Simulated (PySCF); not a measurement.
## Relativistic terms along the 4-electron series

Hartree-Fock calculated with PySCF 2.14 for the closed shells 1s1/2, 2s1/2, each ion in its own even-tempered s, p basis with a Gaussian nucleus. DC is four-component Dirac-Coulomb; Gaunt and Breit enter at first order (for levels, after relaxing the spinors in their mean field); X2C-1e keeps the bare 1/r₁₂; QED is absent.

```json
{"ion": "C²⁺", "E(DC) (hartree)": "-36.425", "DC − non-relativistic (hartree)": "-0.01666", "X2C-1e − DC (hartree)": "0.001346", "Gaunt (hartree)": "0.002723", "Breit (hartree)": "0.002696"}
{"ion": "Ar¹⁴⁺", "E(DC) (hartree)": "-379.198", "DC − non-relativistic (hartree)": "-1.663", "X2C-1e − DC (hartree)": "0.04319", "Gaunt (hartree)": "0.08859", "Breit (hartree)": "0.08707"}
{"ion": "Cu²⁵⁺", "E(DC) (hartree)": "-1018.322", "DC − non-relativistic (hartree)": "-11.83", "X2C-1e − DC (hartree)": "0.1871", "Gaunt (hartree)": "0.3871", "Breit (hartree)": "0.3798"}
{"ion": "Nb³⁷⁺", "E(DC) (hartree)": "-2086.937", "DC − non-relativistic (hartree)": "-49.32", "X2C-1e − DC (hartree)": "0.5444", "Gaunt (hartree)": "1.130", "Breit (hartree)": "1.107"}
{"ion": "Te⁴⁸⁺", "E(DC) (hartree)": "-3431.784", "DC − non-relativistic (hartree)": "-132.8", "X2C-1e − DC (hartree)": "1.149", "Gaunt (hartree)": "2.371", "Breit (hartree)": "2.323"}
{"ion": "W⁷⁰⁺", "E(DC) (hartree)": "-7329.690", "DC − non-relativistic (hartree)": "-600.6", "X2C-1e − DC (hartree)": "3.725", "Gaunt (hartree)": "7.325", "Breit (hartree)": "7.165"}
{"ion": "Rn⁸²⁺", "E(DC) (hartree)": "-10285.560", "DC − non-relativistic (hartree)": "-1176", "X2C-1e − DC (hartree)": "6.504", "Gaunt (hartree)": "12.10", "Breit (hartree)": "11.82"}
{"ion": "Md⁹⁷⁺", "E(DC) (hartree)": "-15097.252", "DC − non-relativistic (hartree)": "-2506", "X2C-1e − DC (hartree)": "12.83", "Gaunt (hartree)": "21.31", "Breit (hartree)": "20.79"}
```

Estimate the missing row, Eu⁵⁹⁺.

The calculation gives E(DC) (hartree) -5162.048; DC − non-relativistic (hartree) -299.2; X2C-1e − DC (hartree) 2.145; Gaunt (hartree) 4.353; Breit (hartree) 4.261.

With what power of Z does each term grow between Z = 18 and Z = 101?

DC − non-relativistic: 4.24; X2C-1e − DC: 3.30; Gaunt: 3.18; Breit: 3.17. One-electron relativistic terms scale as Z⁴α² at low Z and faster as Zα grows; two-electron ones (picture change, Gaunt, Breit) as Z³α².

Run times: 9 timed runs behind this took 51 s to 3.1 min of wall time each (median 62 s), on one thread of various AMD EPYC, Arm Neoverse and Intel Xeon processors. The hosts were shared with other jobs.
